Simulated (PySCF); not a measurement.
Job file and geometry (Å, from PBE0-D3(BJ)/def2-SVP) of an NMR shielding run on SMILES [Br][Pt-2]([Br])([Br])([Br])([Br])[Br], [Br₆Pt]2-, GIAO wB97X-D/pcSseg-1 Pt:def2-TZVP NMR shielding, core potentials past Kr, else non-relativistic, gas phase (PySCF); density fitting, a coarse starting grid and PySCF grid level 2 are the driver's defaults:

```
$ OMP_NUM_THREADS=1 python probes_run.py task.json out

{"job": {"kind": "nmr", "xc": "wB97X-D", "basis": {"default": "pcSseg-1", "Pt": "def2-TZVP"}, "pop": false}, "charge": -2, "multiplicity": 1}
Pt     0.013135    -0.014742    -0.009628
Br    -0.009076    -0.029584     2.500058
Br     0.032889     0.000228    -2.519393
Br     2.522713     0.016942     0.008077
Br    -2.496369    -0.045511    -0.029879
Br    -0.015848     2.495001     0.005340
Br     0.044416    -2.524353    -0.023136
```

Question: Write the output of this run.

Answer: 
```
coarse grid: 52928 points
cycle   1  E = -15562.6659970294  dE = -2.241e+01  |g| = 2.349e+00  |ddm| = 8.475e+00
cycle   2  E = -15560.5884595338  dE =  2.078e+00  |g| = 3.569e+00  |ddm| = 3.889e+00
cycle   3  E = -15563.2003472826  dE = -2.612e+00  |g| = 8.588e-01  |ddm| = 3.308e+00
cycle   4  E = -15563.3503574507  dE = -1.500e-01  |g| = 1.755e-01  |ddm| = 7.078e-01
cycle   5  E = -15563.3549188102  dE = -4.561e-03  |g| = 6.586e-02  |ddm| = 1.294e-01
cycle   6  E = -15563.3558069123  dE = -8.881e-04  |g| = 2.436e-02  |ddm| = 5.418e-02
cycle   7  E = -15563.3559345050  dE = -1.276e-04  |g| = 2.137e-03  |ddm| = 2.894e-02
cycle   8  E = -15563.3559357709  dE = -1.266e-06  |g| = 4.488e-04  |ddm| = 4.799e-03
final grid: 94040 points
cycle   9  E = -15563.3562984464  dE = -4.988e-05  |g| = 2.726e-03  |ddm| = 5.586e-02
cycle  10  E = -15563.3562974044  dE =  1.042e-06  |g| = 3.415e-03  |ddm| = 7.122e-03
cycle  11  E = -15563.3562994879  dE = -2.084e-06  |g| = 1.237e-03  |ddm| = 3.216e-03
cycle  12  E = -15563.3562997792  dE = -2.913e-07  |g| = 2.225e-04  |ddm| = 1.155e-03
cycle  13  E = -15563.3562997847  dE = -5.435e-09  |g| = 3.035e-05  |ddm| = 3.165e-04
cycle  14  E = -15563.3562997850  dE = -3.056e-10  |g| = 9.018e-06  |ddm| = 8.677e-05
converged SCF energy = -15563.3562997850

GIAO shielding tensors (ppm)
atom      isotropic    diamagn.    paramagn.     s11        s22        s33       span
  0 Pt         nan         nan         nan        nan        nan        nan        nan
  1 Br    2465.338    3125.526    -660.188   2195.012   2195.602   3005.399    810.387
  2 Br    2465.033    3125.511    -660.477   2194.801   2194.985   3005.314    810.512
  3 Br    2464.968    3125.508    -660.541   2194.335   2195.072   3005.496    811.161
  4 Br    2465.287    3125.528    -660.241   2195.105   2195.284   3005.472    810.367
  5 Br    2464.218    3125.529    -661.311   2193.458   2193.588   3005.609    812.151
  6 Br    2465.235    3125.507    -660.272   2194.878   2195.146   3005.682    810.804
```

Question: Turn these shieldings into chemical shifts. Scale: HBr for ⁷⁹Br (σref 2576.00) (reference shieldings calculated alike).

Answer: Averaging equivalent atoms: Br 1/2/3/4/5/6: 111 ppm. No reference was computed at this level for Pt. 

Pt is described by an effective core potential, so it has no shielding of its own here; spin–orbit effects on the atoms bonded to it, which can be large, are absent, and the values of these neighbours are rough. Relativistic effects, spin–orbit coupling among them, are left out; they matter for Br and for the light atoms bonded to it.

Size and cost of the density-fitted run: 286 basis functions, 7.5 min wall time on 1 thread of an Intel Xeon, shared host; peak memory 2 GiB.
